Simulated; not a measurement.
Reactions of Cl3GeHS, SMILES `[SH][Ge]([Cl])([Cl])[Cl]`.

Isolated molecules relaxed with PBE0-D4/def2-TZVP; ΔE leaves out vibrations. CCSD(T)/CBS adds triple-zeta CCSD(T) − MP2 to the extrapolated MP2 energy (def2 sets, frozen cores). This one scheme is used for every species, atoms too. No spin–orbit coupling; open shells (•) take unrestricted orbitals. Spin–orbit coupling would lower the free atoms: a little for Cl. For Ge outer-core shells are correlated without core-valence functions, so the limit isn't a true one: a few kJ/mol of doubt a bond, and 10 to 20 or more in all where bonds break to atoms. Scalar relativity is left out up to krypton. Each species was taken in one conformer, which may not be the lowest.

**Question.** Order these by ΔE at CCSD(T)/CBS, lowest first. (Best estimate.)
A. `[SH][Ge]([Cl])([Cl])[Cl]` → Cl• + `[SH][Ge]([Cl])[Cl]`•
B. `[SH][Ge]([Cl])([Cl])[Cl]` + HCl → germanium tetrachloride + H₂S
C. `[SH][Ge]([Cl])([Cl])[Cl]` + H₂ → `[SH][GeH]([Cl])[Cl]` + HCl
D. `[SH][Ge]([Cl])([Cl])[Cl]` + CH₃OH → `C[O][Ge]([SH])([Cl])[Cl]` + HCl

**Answer.** B (-0.15 eV), D (+0.23 eV), C (+0.49 eV), A (+4.09 eV).

Largest T1 diagnostic: 0.013, for `[SH][Ge]([Cl])[Cl]`•.

Wall-clock times of runs on species here: PBE0-D4/def2-TZVP vibrational analysis (7 runs), 0.15 s to 2.1 min each. They ran on 2 to 4 threads of various AMD EPYC, Arm Neoverse and Intel Xeon processors (where recorded), plus one NVIDIA H100 GPU for one of the runs. Some shared hosts and GPUs; development build.
